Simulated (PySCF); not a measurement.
Molfile (atoms numbered from 1):
```
C7H7FO
     RDKit          3D

 16 16  0  0  0  0  0  0  0  0999 V2000
    2.9884   -0.7569    0.6556 F   0  0  0  0  0  0  0  0  0  0  0  0
    2.6290   -0.0852   -0.4907 C   0  0  0  0  0  0  0  0  0  0  0  0
    1.6515    0.8393   -0.2600 O   0  0  0  0  0  0  0  0  0  0  0  0
    0.3525    0.4117   -0.0445 C   0  0  0  0  0  0  0  0  0  0  0  0
   -0.0079   -0.9035    0.2073 C   0  0  0  0  0  0  0  0  0  0  0  0
   -1.3443   -1.2164    0.4017 C   0  0  0  0  0  0  0  0  0  0  0  0
   -2.3152   -0.2339    0.3507 C   0  0  0  0  0  0  0  0  0  0  0  0
   -1.9467    1.0813    0.1141 C   0  0  0  0  0  0  0  0  0  0  0  0
   -0.6199    1.4065   -0.0843 C   0  0  0  0  0  0  0  0  0  0  0  0
    2.3362   -0.8588   -1.2189 H   0  0  0  0  0  0  0  0  0  0  0  0
    3.5187    0.4604   -0.8260 H   0  0  0  0  0  0  0  0  0  0  0  0
    0.7335   -1.6844    0.2750 H   0  0  0  0  0  0  0  0  0  0  0  0
   -1.6210   -2.2414    0.5985 H   0  0  0  0  0  0  0  0  0  0  0  0
   -3.3534   -0.4888    0.5001 H   0  0  0  0  0  0  0  0  0  0  0  0
   -2.6978    1.8561    0.0799 H   0  0  0  0  0  0  0  0  0  0  0  0
   -0.3111    2.4229   -0.2699 H   0  0  0  0  0  0  0  0  0  0  0  0
  1  2  1  0
  2  3  1  0
  3  4  1  0
  4  5  2  0
  5  6  1  0
  6  7  2  0
  7  8  1  0
  8  9  2  0
  9  4  1  0
  2 10  1  0
  2 11  1  0
  5 12  1  0
  6 13  1  0
  7 14  1  0
  8 15  1  0
  9 16  1  0
M  END
```

PySCF 2.14 calculation with GFN2-xTB structure and NMR shieldings at PBE0/pcSseg-1/GIAO; non-relativistic Hamiltonian, equivalent nuclei averaged, single conformer, gas phase.

Predict the 2D correlation tables (HSQC, COSY, HMBC).

Results:



HSQC (one-bond C–H):
```csv
δH,δC
7.66 (H13/H15),135.2 (C6/C8)
7.37 (H12/H16),120.8 (C5/C9)
7.35 (H14),128.1 (C7)
6.06 (H10/H11),103.4 (C2)
```

COSY cross peaks (H two or three bonds apart, from the bond graph; peaks can be absent where the dihedral angle is near 90°):
```csv
δH,δH
7.66 (H13/H15),7.37 (H12/H16)
7.66 (H13/H15),7.35 (H14)
```

HMBC (two and three bonds, from the bond graph):
```csv
δH,δC
7.66 (H13/H15),"164.6 (C4), 135.2 (C6/C8), 128.1 (C7), 120.8 (C5/C9)"
7.37 (H12/H16),"164.6 (C4), 135.2 (C6/C8), 128.1 (C7), 120.8 (C5/C9)"
7.35 (H14),"135.2 (C6/C8), 120.8 (C5/C9)"
6.06 (H10/H11),164.6 (C4)
```

δ = σ(ref) − σ, references computed at the same level: ¹H and ¹³C against TMS.

Short H···H contacts in this conformer between protons four or more bonds apart (candidates for NOE cross peaks, intensity ∝ r⁻⁶): H10···H12 2.34 Å.

Shifts are as computed. Against solution values, carbons near 30 ppm lie about +3 ppm off and those near 130 ppm about +5 ppm. Of 1211 compounds with measured shifts, 218 miss one by over three times the rms of a fit or turn the order of signals round; such compounds aren't used in these exercises.

The PBE0/pcSseg-1 NMR shielding run behind this (16 atoms in its input) needed 21 s (wall time) on one thread (processor not recorded).
